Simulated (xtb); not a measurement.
xtb was given this input:
```
$ xtb mol.xyz --gfn 2 --gbsa toluene --json

# file mol.xyz
3

Ge     0.01332486    -0.01119836     0.43892087
F      0.62471047     1.17087434    -0.77062296
F     -0.67208775    -1.13105795    -0.78998457
```

Problem. What is the computed partial charges in atom order (GFN2-xTB with GBSA(toluene) in xtb)?

Solution. Ge1 0.58, F2 -0.29, F3 -0.29

Problem. Give the HOMO-LUMO gap at the level GFN2-xTB with GBSA(toluene).

Solution. 5.07 eV

Problem. What total energy does GFN2-xTB with GBSA(toluene) give?

Solution. -11.5449 Eh
